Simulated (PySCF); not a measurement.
Two species compared at the same levels of theory.

First species: C₃H₆OSi.
Numbering: `[CH3:1][C:2]#[C:3][SiH2:4][OH:5]` (hydrogens: H6, H7, H8 on C1; H9, H10 on Si4; H11 on O5)

Second species: C₃H₆OSi.
SMILES: `O=C1[SiH2]CC1`

Levels: CAM-B3LYP/def2-SVPD for dipole moment, HOMO energy, LUMO energy, HOMO–LUMO gap, static isotropic polarisability and electronic spatial extent ⟨r²⟩ about the centre of nuclear charge; TDDFT CAM-B3LYP/def2-SVPD for lowest singlet excitation; TDA CAM-B3LYP/def2-SVPD for lowest triplet excitation (Tamm–Dancoff); GFN2-xTB for rotational constant A and rotational constant C. Geometries: GFN2-xTB. Each species is one conformer at its optimised geometry, gas phase, non-relativistic unless stated; the electronic structure was computed with PySCF and density fitting.

The conformers computed, where there is a choice (atom-mapped SMILES and torsion angles):
- `[CH3:1][C:2]#[C:3][SiH2:4][OH:5]`: H–O5–Si4–C3 55°

Values for the first species:

* Dipole moment: 2.41 D
* HOMO energy: -9.07 eV
* LUMO energy: 0.64 eV
* HOMO–LUMO gap: 9.71 eV
* Lowest singlet excitation: 5.83 eV
* Lowest triplet excitation (Tamm–Dancoff): 5.02 eV
* Static isotropic polarisability: 65.4 au
* Electronic spatial extent ⟨r²⟩ about the centre of nuclear charge: 823 bohr²
* Rotational constant A: 15.196 GHz
* Rotational constant C: 1.434 GHz

(1) Estimate the same properties for the second species, and the change in each.

## Answers

(1) 
| property | first | second | second less first |
| --- | --- | --- | --- |
| dipole moment | 2.41 D | 3.09 D | +0.68 D |
| HOMO energy | -9.07 eV | -8.09 eV | +0.98 eV |
| LUMO energy | 0.64 eV | -0.31 eV | -0.95 eV |
| HOMO–LUMO gap | 9.71 eV | 7.78 eV | -1.93 eV |
| lowest singlet excitation | 5.83 eV | 3.21 eV | -2.62 eV |
| lowest triplet excitation (Tamm–Dancoff) | 5.02 eV | 2.58 eV | -2.44 eV |
| static isotropic polarisability | 65.4 au | 63.5 au | -1.9 au |
| electronic spatial extent ⟨r²⟩ about the centre of nuclear charge | 823 bohr² | 514 bohr² | -309 bohr² |
| rotational constant A | 15.196 GHz | 6.206 GHz | -8.990 GHz |
| rotational constant C | 1.434 GHz | 2.529 GHz | +1.095 GHz |

On the first: S1 lies 3.88 eV below the HOMO–LUMO gap; its leading configuration is HOMO→LUMO, weight 0.69. The polarisability is 9.69 Å³ as a volume (1 au = 0.148185 Å³), or 1.42 au for each of the 46 electrons.

On the second: The dipole equals about 10.3 × 10⁻³⁰ C·m (1 D = 3.33564 × 10⁻³⁰ C·m).

Time and hardware: of two timed runs behind this (TDDFT CAM-B3LYP/def2-SVPD; inputs of 11 atoms), the shorter took 25 s of wall time and the longer 31 s, on one thread of Arm Neoverse N1 or Arm Neoverse V1. The hosts were shared with other jobs.
